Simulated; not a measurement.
The numbers below are computed, except where a source is named.
Fm83+, configuration [Ne] 3s2 3p5. Code: a radial shooting solver on a logarithmic mesh with Libxc functionals. Model: Dirac Kohn-Sham, PBE, spin-unpolarised, spherical densities, finite nucleus; open shells fill j = l - 1/2 first; Fermi nuclear charge, rms radius 5.89 fm (estimated from 0.836 A^(1/3) + 0.57 fm).

Normalised radial functions P(r) = r R(r) (large component), r in bohr:

| r | 1s1/2 | 2p1/2 |
|---|---|---|
| 0.0009499 | 3.3751 | 0.2972 |
| 0.001063 | 3.6066 | 0.3268 |
| 0.001179 | 3.8309 | 0.3573 |
| 0.001319 | 4.0819 | 0.3936 |
| 0.001463 | 4.3230 | 0.4309 |
| 0.001624 | 4.5709 | 0.4723 |
| 0.001816 | 4.8440 | 0.5218 |
| 0.002015 | 5.1017 | 0.5731 |
| 0.002254 | 5.3812 | 0.6346 |
| 0.002501 | 5.6401 | 0.6984 |
| 0.002775 | 5.8954 | 0.7693 |
| 0.003104 | 6.1626 | 0.8546 |
| 0.003444 | 6.3992 | 0.9429 |
| 0.003852 | 6.6365 | 1.0490 |
| 0.004274 | 6.8354 | 1.1587 |
| 0.004743 | 7.0080 | 1.2802 |
| 0.005305 | 7.1577 | 1.4251 |
| 0.005886 | 7.2567 | 1.5738 |
| 0.006584 | 7.3130 | 1.7498 |
| 0.007306 | 7.3120 | 1.9285 |
| 0.008106 | 7.2542 | 2.1220 |
| 0.009067 | 7.1228 | 2.3464 |
| 0.01006 | 6.9330 | 2.5686 |
| 0.01125 | 6.6537 | 2.8207 |
| 0.01249 | 6.3252 | 3.0637 |
| 0.01385 | 5.9335 | 3.3111 |
| 0.0155 | 5.4478 | 3.5766 |
| 0.0172 | 4.9472 | 3.8152 |
| 0.01908 | 4.4112 | 4.0378 |
| 0.02134 | 3.8111 | 4.2490 |
| 0.02368 | 3.2500 | 4.4077 |
| 0.02649 | 2.6617 | 4.5255 |
| 0.02939 | 2.1478 | 4.5742 |
| 0.03261 | 1.6799 | 4.5546 |
| 0.03648 | 1.2404 | 4.4489 |
| 0.04047 | 0.8993 | 4.2683 |
| 0.04527 | 0.6062 | 3.9861 |
| 0.05023 | 0.4000 | 3.6496 |
| 0.05574 | 0.2503 | 3.2539 |
| 0.06234 | 0.1415 | 2.7819 |
| 0.06917 | 0.0778 | 2.3241 |
| 0.07737 | 0.0376 | 1.8375 |
| 0.08585 | 0.0176 | 1.4158 |
| 0.09526 | 0.0075 | 1.0422 |
| 0.1066 | 0.0027 | 0.7079 |
| 0.1182 | 0.0009 | 0.4661 |
| 0.1322 | 0.0003 | 0.2769 |
| 0.1467 | 0.0001 | 0.1587 |
| 0.1628 | 0.0000 | 0.0841 |
| 0.1821 | 0.0000 | 0.0385 |
| 0.2021 | 0.0000 | 0.0168 |
| 0.226 | 0.0000 | 0.0061 |
| 0.2508 | 0.0000 | 0.0021 |
| 0.2783 | 0.0000 | 0.0006 |
| 0.3113 | 0.0000 | 0.0001 |
| 0.3454 | 0.0000 | 0.0000 |
| 0.3863 | 0.0000 | 0.0000 |
| 0.4286 | 0.0000 | 0.0000 |

1s1/2: eigenvalue -150075 eV, 0 radial nodes, <r> = 0.0120 bohr, 90 % of the charge inside 0.0225 bohr. 2p1/2: eigenvalue -34340 eV, 0 radial nodes, <r> = 0.0392 bohr, 90 % of the charge inside 0.0671 bohr.

Run time: the calculation behind this took 0.05 s of wall time on one thread (processor not recorded).
